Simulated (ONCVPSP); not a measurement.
Pu ONCV: all-electron and pseudo phase curves

plutonium (Pu), optimised norm-conserving Vanderbilt (ONCV), made with ONCVPSP 4.0.1 (LDA (Perdew-Wang 92), scalar-relativistic). Core [Xe] 4f14 5d10, reference 5f6 6s2 6p6 7s1.75 7p0.25. Waves: 6s+7s: rc 2.75 bohr, ncon 4, nbas 9, qcut 5 1/bohr, 2 projectors; 6p+7p: rc 3.50 bohr, ncon 4, nbas 8, qcut 4.8 1/bohr, 2 projectors; d scattering state at 0.07 Ha: rc 3.45 bohr, ncon 3, nbas 7, qcut 2.7 1/bohr, 2 projectors, debl 1.3 Ha; 5f: rc 1.30 bohr, ncon 4, nbas 7, qcut 8.9 1/bohr, 2 projectors, debl 2.7 Ha. Local part: polynomial inside 0.90 bohr (lpopt 4, dvloc0 -1 Ha). Core correction: Teter function, fcfact 5.75, rcfact 1.35.

In the d channel the program set the typed energies aside and used -0.066, 1.234 Ha.

The phase is arctan(r·R′/R) of the radial function R(r), unwrapped; energies in Ha, scanned from -3 to 5 Ha. A pole is an energy at which the radial function vanishes at the test radius. The pseudo phase is shifted by a multiple of π to meet the all-electron one at the reference energy, and phase errors are pseudo minus all-electron; the curves can meet again beyond the range given. Levels narrower than the energy grid can be missing from the lists of poles. n/a: not evaluated, since a narrow level or a reset projector energy made the automatic matching unsafe.

**Question.** For each channel, where are the poles, and over which energies does the pseudopotential scatter like the atom?

**Answer.**

```csv
channel,radius (bohr),reference energy (Ha),"poles, all-electron","poles, pseudo",unbroken range about the reference energy with phases within 0.05 rad,phase error 1 Ha above the reference energy (rad)
s,2.80,-0.16,"-1.78, 1.64","-1.78, 1.58, 3.87",below 2.3,-0.002
p,3.55,-0.05,"-0.81, 1.14, 4.02","-0.81, 1.13, 3.53",below 1.9,-0.002
d,3.51,-0.07,"0.22, 2.22","0.22, 2.28",n/a,n/a
f,1.32,-0.09,2.18,2.18,the whole range,+0.000
```

Note: ghosts flagged at negative energy: s at -242.1 eV, p at -110.9 eV, d at -64.1 eV; GHOST(+) flags only above 600 eV. A true bound ghost makes a file unfit for plane-wave use.

Phases in the p channel:

```
E (Ha)  all-electron   pseudo
 -2.98         1.433    1.433
 -2.54         1.419    1.419
 -2.10         1.398    1.398
 -1.66         1.365    1.365
 -1.22         1.292    1.292
 -0.78        -1.661   -1.661
 -0.34        -2.018   -2.018
  0.10        -3.403   -3.403
  0.54        -4.486   -4.487
  0.98        -4.673   -4.674
  1.42        -4.777   -4.782
  1.86        -4.926   -4.962
  2.30        -6.051   -6.921
  2.74        -7.603   -7.692
  3.18        -7.755   -7.803
  3.62        -7.816   -7.867
  4.06        -7.858   -7.942
  4.50        -7.898   -8.226
  4.94        -7.955  -10.709
```

The phases are scanned on a grid, which can step over a narrow ghost, so a range of agreement may be shorter than given.

Cost: the ONCVPSP run behind this took 6.1 s on one thread (processor not recorded).
